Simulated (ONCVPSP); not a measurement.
# Building the ONCV potential for Ho (LDA (Perdew-Zunger), scalar-relativistic).

The input file (ONCVPSP 4.0.1):

```
# ATOM AND REFERENCE CONFIGURATION
# atsym  z   nc   nv     iexc    psfile
  Ho 67.00    9    4        3      upf
#
#   n    l    f
    1    0    2.00
    2    0    2.00
    2    1    6.00
    3    0    2.00
    3    1    6.00
    3    2   10.00
    4    0    2.00
    4    1    6.00
    4    2   10.00
    4    3   11.00
    5    0    2.00
    5    1    6.00
    6    0    2.00
#
# PSEUDOPOTENTIAL AND OPTIMIZATION
# lmax
    3
#
#   l,   rc,      ep,       ncon, nbas, qcut
    0    2.25    0.00    4    7    6.80
    1    1.45    0.00    4    7    4.60
    2    2.10    0.08    4    7    4.60
    3    0.90    0.00    5   10   18.90
#
# LOCAL POTENTIAL
# lloc, lpopt,  rc(5),   dvloc0
    4    5    0.85    6.00
#
# VANDERBILT-KLEINMAN-BYLANDER PROJECTORs
# l, nproj, debl
    0    2    1.20
    1    1    2.10
    2    2    1.40
    3    3    0.70
#
# MODEL CORE CHARGE
# icmod, fcfact, rcfact
    1    0.65    0.00
#
# LOG DERIVATIVE ANALYSIS
# epsh1, epsh2, depsh
   -3.00    5.00    0.02
#
# OUTPUT GRID
# rlmax, drl
    6.00    0.01
#
# TEST CONFIGURATIONS
# ncnf
    4
# nvcnf
#   n    l    f
    4
    4    3   11.00
    5    0    2.00
    5    1    6.00
    6    0    1.00
#
    4
    4    3   11.00
    5    0    2.00
    5    1    6.00
    6    0    0.00
#
    4
    4    3   10.00
    5    0    2.00
    5    1    6.00
    6    0    0.00
#
    5
    4    3   11.00
    5    0    2.00
    5    1    6.00
    6    0    0.00
    6    1    2.00
#
```

Command:

```bash
oncvpsp.x < Ho.dat > Ho.out
```

Output (shortened: citation, most of the input echo, consistency checks and plot data are left out):

```
ONCVPSP  (Optimized Norm-Conservinng Vanderbilt PSeudopotential)
scalar-relativistic version 4.0.1

#   n    l    f        energy (Ha)
    1    0    2.00    -2.0377660E+03
    2    0    2.00    -3.4088905E+02
    2    1    6.00    -3.0211528E+02
    3    0    2.00    -7.6115499E+01
    3    1    6.00    -6.4268219E+01
    3    2   10.00    -4.9208672E+01
    4    0    2.00    -1.5012967E+01
    4    1    6.00    -1.1112166E+01
    4    2   10.00    -5.8434409E+00
    4    3   11.00    -1.2339372E-01
    5    0    2.00    -1.8567441E+00
    5    1    6.00    -9.5539457E-01
    6    0    2.00    -1.4499858E-01

Reference configufation results
  iterations    36
  all-electron total energy (Ha)   -1.26082738D+04

Begin loop to  construct optimized pseudo wave functions
and semi-local pseudopoentials for all angular momenta

Calculating optimized projector #   1

 for l=   0

    Fraction of norm inside rc  0.973417
    Optimizing pswf for qcut=   6.79 a_B^-1,  ecut=  23.08 Ha
    Residual kinetic energy error=  4.17D-08 Ha

    Energy error per electron        Cutoff
         Ha          eV             Ha
         0.01000     0.27211        8.86
         0.00100     0.02721       12.78
         0.00010     0.00272       15.72
         0.00001     0.00027       18.20

Calculating optimized projector #   2

 for l=   0

    Fraction of norm inside rc  0.076617
    Optimizing pswf for qcut=   6.79 a_B^-1,  ecut=  23.08 Ha
    Residual kinetic energy error=  2.39D-08 Ha

    Energy error per electron        Cutoff
         Ha          eV             Ha
         0.01000     0.27211        4.16
         0.00100     0.02721       11.20
         0.00010     0.00272       14.94
         0.00001     0.00027       17.82

Calculating optimized projector #   1

 for l=   1

    Fraction of norm inside rc  0.497572
    Optimizing pswf for qcut=   4.61 a_B^-1,  ecut=  10.63 Ha
    Residual kinetic energy error=  1.74D-02 Ha

    Energy error per electron        Cutoff
         Ha          eV             Ha
         0.01000     0.27211       14.07
         0.00100     0.02721       59.17
         0.00010     0.00272       71.21
         0.00001     0.00027       96.11

WARNING wellstate: moderately localized bound state found for n= 5 l=  2
WARNING scattering state with energy  0.05000000
WARNING will be used for the first projector

   Wellstate for l =  2  n =  5
     eigenvalue =   0.0500
     asymptotic potential =   0.5500
     half-point radius =  3.4516

   Wellstate for l =  2  n =  7
     eigenvalue =   1.4500
     asymptotic potential =   1.9500
     half-point radius =  5.0134

Calculating optimized projector #   1

 for l=   2

    Fraction of norm inside rc  0.492056
    Optimizing pswf for qcut=   4.59 a_B^-1,  ecut=  10.55 Ha
    Residual kinetic energy error=  2.74D-04 Ha

    Energy error per electron        Cutoff
         Ha          eV             Ha
         0.01000     0.27211        6.85
         0.00100     0.02721        9.27
         0.00010     0.00272       12.31
         0.00001     0.00027       32.76

Calculating optimized projector #   2

 for l=   2

    Fraction of norm inside rc  0.121782
    Optimizing pswf for qcut=   4.59 a_B^-1,  ecut=  10.55 Ha
    Residual kinetic energy error=  5.64D-04 Ha

    Energy error per electron        Cutoff
         Ha          eV             Ha
         0.01000     0.27211        7.49
         0.00100     0.02721       10.01
         0.00010     0.00272       12.26
         0.00001     0.00027       21.24

   Wellstate for l =  3  n =  5
     eigenvalue =   0.5766
     asymptotic potential =   1.0766
     half-point radius =  5.4729

   Wellstate for l =  3  n =  6
     eigenvalue =   1.2766
     asymptotic potential =   1.7766
     half-point radius =  5.1635

Calculating optimized projector #   1

 for l=   3

    Fraction of norm inside rc  0.658522
    Optimizing pswf for qcut=  18.88 a_B^-1,  ecut= 178.28 Ha
    Residual kinetic energy error=  1.76D-04 Ha

    Energy error per electron        Cutoff
         Ha          eV             Ha
         0.01000     0.27211      141.51
         0.00100     0.02721      160.79
         0.00010     0.00272      375.75

Calculating optimized projector #   2

 for l=   3

    Fraction of norm inside rc  0.024058
    Optimizing pswf for qcut=  18.88 a_B^-1,  ecut= 178.28 Ha
    Residual kinetic energy error=  4.04D-06 Ha

    Energy error per electron        Cutoff
         Ha          eV             Ha
         0.01000     0.27211      107.02
         0.00100     0.02721      135.28
         0.00010     0.00272      156.21
         0.00001     0.00027      172.39

Calculating optimized projector #   3

 for l=   3

    Fraction of norm inside rc  0.030175
    Optimizing pswf for qcut=  18.88 a_B^-1,  ecut= 178.28 Ha
    Residual kinetic energy error=  8.44D-06 Ha

    Energy error per electron        Cutoff
         Ha          eV             Ha
         0.01000     0.27211      113.15
         0.00100     0.02721      140.37
         0.00010     0.00272      160.00
         0.00001     0.00027      177.61

Construct Vanderbilt / Kleinmman-Bylander projectors

B matrix Hermiticity error, ll=   0
   1   2    1.4425E-04

  Orthonormal projector coefficients  1.5621E+01  1.2400E+00

B matrix Hermiticity error, ll=   2
   1   2   -9.9166E-05

  Orthonormal projector coefficients  7.3826E+00  5.9994E-01

B matrix Hermiticity error, ll=   3
   1   2    9.8309E-05
   1   3   -2.3157E-04
   2   3    2.3580E-05

  Orthonormal projector coefficients -1.8692E+02 -3.4067E+01 -8.4324E+00

Model core correction analysis
  based on d2Exc/dn_idn_j

d2excae - all-electron derivatives

   -1.869809D-02   -1.180165D-02   -8.913244D-03   -7.494389D-04
   -1.180167D-02   -2.330545D-02   -2.038278D-02   -1.199151D-03
   -8.913264D-03   -2.038257D-02   -2.020799D-02   -1.309756D-03
   -7.494408D-04   -1.199169D-03   -1.309793D-03   -2.801686D-04

d2excps - pseudofunction derivatives with no core correction

   -4.061432D-02   -1.994695D-02   -1.172302D-02   -1.319996D-03
   -1.994719D-02   -2.391388D-02   -2.085597D-02   -1.307214D-03
   -1.172309D-02   -2.085565D-02   -2.173990D-02   -1.338674D-03
   -1.320021D-03   -1.307236D-03   -1.338713D-03   -2.893432D-04

rms 2nd derivative error    6.288120E-03

Polynomial model core charge

d2excps - pseudofunction derivatives with core correction

   -2.188380D-02   -1.355760D-02   -9.294440D-03   -8.553145D-04
   -1.355772D-02   -1.989145D-02   -1.877766D-02   -1.048430D-03
   -9.294531D-03   -1.877738D-02   -2.040645D-02   -1.219419D-03
   -8.553170D-04   -1.048440D-03   -1.219455D-03   -2.715141D-04

rms 2nd derivative error    1.447812E-03

Pseudoatom total energy -170.313554

Diagnostic tests using Vanderbilt-Kleinman-Bylander pseudopotentials
  1 or more projectors used as specified by nproj input data

   l    rcore       rmatch      e in        delta e   norm test  slope test

   0   2.2627393   2.3314410  -1.8567441   0.0000016   1.0001637   1.0001530
   0   2.2627393   2.3314410  -0.1449986   0.0000010   1.0000193   1.0000151

   1   1.4533960   1.4975242  -0.9553946  -0.0000101   0.9999984   1.0000271

   2   2.1060019   2.1699446   0.0500000   0.0000024   1.0000820   1.0000820
   2   2.1060019   2.1699446   1.4500000   0.0000030   1.0002354   1.0002354

   3   0.9006281   0.9279731  -0.1233937   0.0000621   1.0003771   1.0002679
   3   0.9006281   0.9279731   0.5766063  -0.0000180   1.0005927   1.0005927
   3   0.9006281   0.9279731   1.2766063  -0.0000354   1.0006546   1.0006546

 Testing for bound ghosts
   n   l    E NL Schr. Eq   E Basis Diag.   E Cutoff

       0                       -6.468171     37.30  WARNING - GHOST(-)
   1   0       -1.856742       -1.856634     37.30
   2   0       -0.144998       -0.121912     37.30

   2   1       -0.955405       -0.953444     72.73

   3   2       -0.044437       -0.023890     58.01

   4   3       -0.123332       -0.103282    912.34

 Testing for highly-localized positive-energy ghosts
       l    <radius>/rc     E Basis Diag.   E Cutoff

       1        0.337462       -0.607433     72.73  WARNING - GHOST(+)

       3        0.464826        4.019072    912.34  WARNING - GHOST(+)

       3        0.936053      423.102819    912.34  WARNING - GHOST(+)

Test configuration 0

   n   l     f        eae           eps        diff
   1   0  2.0000-2037.76596353
   2   0  2.0000 -340.88904630
   2   1  6.0000 -302.11528040
   3   0  2.0000  -76.11549891
   3   1  6.0000  -64.26821851
   3   2 10.0000  -49.20867238
   4   0  2.0000  -15.01296674
   4   1  6.0000  -11.11216566
   4   2 10.0000   -5.84344094
   4   3 11.0000   -0.12339372   -0.12333165    6.21D-05
   5   0  2.0000   -1.85674407   -1.85674248    1.59D-06
   5   1  6.0000   -0.95539457   -0.95540468   -1.01D-05
   6   0  2.0000   -0.14499858   -0.14499761    9.60D-07

    Total energies and differences
      AE_ref= -1.26082738D+04  AE_tst= -1.26082738D+04  dif=  0.00D+00
      PS_ref= -1.70313554D+02  PS_tst= -1.70313554D+02  dif= -5.09D-12
      PSP excitation error=  5.09D-12

Test configuration 1

psatom: WARNING lschvkbb convergence error n,l,iter=   4   3  29
ea(ii),et,emin,emax -2.298366E-01 -2.528203E-01 -2.528203E-01 -2.528203E-01
run_config: WARNING for fully non-local PS atom, stg. 1
 WARNING no output for configuration 2

Test configuration 2

psatom: WARNING lschvkbb convergence error n,l,iter=   4   3  29
ea(ii),et,emin,emax -3.564348E-01 -3.920782E-01 -3.920782E-01 -3.920782E-01
run_config: WARNING for fully non-local PS atom, stg. 1
 WARNING no output for configuration 3

Test configuration 3

psatom: WARNING lschvkbb convergence error n,l,iter=   4   3   3
ea(ii),et,emin,emax -1.233317E-01 -1.356648E-01 -1.356648E-01 -1.356648E-01
run_config: WARNING for fully non-local PS atom, stg. 1
 WARNING no output for configuration 4

Test configuration 4

psatom: WARNING lschvkbb convergence error n,l,iter=   4   3  29
ea(ii),et,emin,emax -3.564348E-01 -3.920782E-01 -3.920782E-01 -3.920782E-01
run_config: WARNING for fully non-local PS atom, stg. 1
 WARNING no output for configuration 5
```

Note: ghosts flagged at negative energy: s at -176.0 eV, p at -16.5 eV; GHOST(+) flagged for f at 109.4 eV. A true bound ghost makes a file unfit for plane-wave use.

The run took about 5.9 s on one core of a shared server CPU.
